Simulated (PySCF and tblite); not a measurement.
Values are calculated unless marked as measured or tabulated.
3 regioisomers of C₆H₈OSi:

```json
{"isomer": "A", "SMILES": "[OH:1][c:2]1[cH:3][cH:4][c:5]([SiH3:6])[cH:7][cH:8]1"}
{"isomer": "B", "SMILES": "[OH:1][c:2]1[cH:3][cH:4][cH:5][c:6]([SiH3:7])[cH:8]1"}
{"isomer": "C", "SMILES": "[OH:1][c:2]1[cH:3][cH:4][cH:5][cH:6][c:7]1[SiH3:8]"}
```

Protocol: conformer search, at most 4 conformers an isomer, GFN2-xTB geometries, energies PBE0/def2-SVP (IEF-PCM, tetrahydrofuran) (D3(BJ) added where defined), GIAO shieldings wB97X-D/pcSseg-1 (IEF-PCM, tetrahydrofuran), weights at 298.15 K with GFN2-xTB thermal terms. Programs: PySCF with density fitting and tblite.

(1) What shifts does each isomer give (ppm)?

H on N, O and S are left out: they exchange, and hydrogen bonds move them by several ppm. Unscaled ²⁹Si shifts at such levels can be off by tens of ppm; differences between conformers or isomers are more reliable. Shifts are unscaled: against experiment ¹³C can be off by 15 ppm or more and ¹H by 0.8 ppm. At least one structure keeps an imaginary mode at the tight-binding level. A nearly planar conformer is counted with its mirror image, so its weight may be doubled.

Answers

(1) 
A: ¹H (against TMS): 7.92 (H4/H7, 2H), 7.23 (H3/H8, 2H). ¹³C (against TMS): 167.9 (C2), 145.8 (C4/C7), 125.2 (C5), 120.5 (C3/C8). ²⁹Si (against TMS): -68.0 (Si6).

B: ¹H (against TMS): 7.75 (H4, 1H), 7.45 (H5, 1H), 7.40 (H8, 1H), 7.23 (H3, 1H). ¹³C (against TMS): 165.5 (C2), 139.1 (C6), 137.4 (C4), 134.1 (C5), 127.9 (C8), 122.4 (C3). ²⁹Si (against TMS): -66.9 (Si7).

C: ¹H (against TMS): 7.93 (H6, 1H), 7.81 (H4, 1H), 7.29 (H5, 1H), 7.13 (H3, 1H). ¹³C (against TMS): 170.5 (C2), 145.1 (C6), 141.0 (C4), 126.6 (C5), 121.5 (C7), 118.7 (C3). ²⁹Si (against TMS): -74.3 (Si8). H not on carbon is left out.

Time and hardware: the run behind this (16 atoms in its input) needed 12 min of wall time on one thread of Intel Xeon Platinum 8488C, with a peak memory of 1 GiB. The host was shared with other jobs.
